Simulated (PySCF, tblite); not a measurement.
Isomers of C6H14NP, one GFN2-xTB conformer each. Single-point energies are computed at PBE0/pcSseg-1 (PySCF, gas phase, no added dispersion term), electronic only.

Task: Rank them by PBE0/pcSseg-1 energy, lowest first (kcal/mol).
A. `[CH3:1][C:2]([CH3:3])=[P:4][CH2:5][N:6]([CH3:7])[CH3:8]` with C2–P4–C5–N6 -176°, P4–C5–N6–C7 164°
B. `[CH3:1][P:2]1(=[NH:3])[CH2:4][CH2:5][CH2:6][CH2:7][CH2:8]1` with C1–P2–C4–C5 166°, P2–C4–C5–C6 -64°, C4–C5–C6–C7 66°, C5–C6–C7–C8 -65°
C. `[CH2:1]=[CH:2][P:3]([CH3:4])[CH2:5][N:6]([CH3:7])[CH3:8]` with C1–C2–P3–C4 30°, C2–P3–C5–N6 -164°, P3–C5–N6–C7 -69°
D. `[CH2:1]=[CH:2][P:3]([CH2:4][CH3:5])[N:6]([CH3:7])[CH3:8]` with C1–C2–P3–C4 -141°, C2–P3–C4–C5 175°, C2–P3–N6–C7 -60°
E. `[CH3:1][CH2:2]/[CH:3]=[P:4]/[CH2:5][N:6]([CH3:7])[CH3:8]` with C1–C2–C3–P4 1°, C3–P4–C5–N6 44°, P4–C5–N6–C7 -165°
F. `[CH3:1]/[CH:2]=[P:3]\[N:4]([CH2:5][CH3:6])[CH2:7][CH3:8]` with C2–P3–N4–C5 -143°, P3–N4–C5–C6 56°, P3–N4–C7–C8 75°
G. `[CH3:1][CH:2]([CH3:3])[P@@:4]1(=[NH:5])[CH2:6][C@H:7]1[CH3:8]` with C1–C2–P4–N5 85°

Result: B (0.0), F (23.9), D (24.0), C (31.6), A (31.9), E (33.5), G (36.1).

As drawn, the highest has a three-membered ring, which the lowest lacks. Neighbours under 2.5 kcal/mol apart (C/C=P\N(CC)CC and C=CP(CC)N(C)C; C=CP(C)CN(C)C and CC(C)=PCN(C)C; CC(C)=PCN(C)C and CC/C=P/CN(C)C) can change places with a better method, another conformer or zero-point energy. GFN2-xTB itself gives, in the same order: 0.0, 20.2, 27.7, 37.3, 33.0, 34.3, 38.7. Both levels put the same isomer lowest; measured from each level's own lowest isomer, the values differ by up to 5.7 kcal/mol (C=CP(C)CN(C)C: 37.3 against 31.6).

Task: Which frontier levels, dipoles and rotational constants go with these structures?

Result: 
| SMILES | HOMO (eV, PBE0/pcSseg-1) | LUMO (eV) | dipole (D) | A, B, C (MHz) |
| --- | --- | --- | --- | --- |
| CP1(=N)CCCCC1 | -6.11 | 1.04 | 3.06 | 2601, 1427, 1284 |
| C/C=P\N(CC)CC | -5.85 | -1.05 | 1.40 | 1825, 1399, 1037 |
| C=CP(CC)N(C)C | -6.26 | -0.04 | 1.47 | 1892, 1502, 1073 |
| C=CP(C)CN(C)C | -6.11 | 0.03 | 1.37 | 3366, 894.1, 869.6 |
| CC(C)=PCN(C)C | -6.11 | -1.03 | 2.02 | 3805, 811.8, 717.0 |
| CC/C=P/CN(C)C | -6.21 | -1.16 | 1.48 | 3612, 803.8, 770.5 |
| CC(C)[P@@]1(=N)C[C@H]1C | -5.81 | 0.99 | 3.04 | 1888, 1559, 1214 |

Task: What happens when harmonic zero-point energies from GFN2-xTB frequencies are added?

Result: 
```
                 SMILES  ZPE (kcal/mol)  electronic (kcal/mol)  with ZPE (kcal/mol)
          CP1(=N)CCCCC1           119.3                    0.0                  0.0
          C/C=P\N(CC)CC           119.5                   23.9                 24.0
          C=CP(CC)N(C)C           117.7                   24.0                 22.4
          C=CP(C)CN(C)C           117.2                   31.6                 29.5
          CC(C)=PCN(C)C           118.6                   31.9                 31.1
          CC/C=P/CN(C)C           118.9                   33.5                 33.2
CC(C)[P@@]1(=N)C[C@H]1C           118.0                   36.1                 34.8
```

The zero-point energies span 2.3 kcal/mol. The lowest isomer stays, but the order above it changes.

Wall-clock times with 22 atoms in the input, where recorded: PBE0/pcSseg-1 NMR shielding in PySCF (7 runs), 32 to 50 s each. They ran on one thread of various Arm Neoverse and Intel Xeon processors (where recorded). Some hosts were shared with other jobs, which can slow a run.
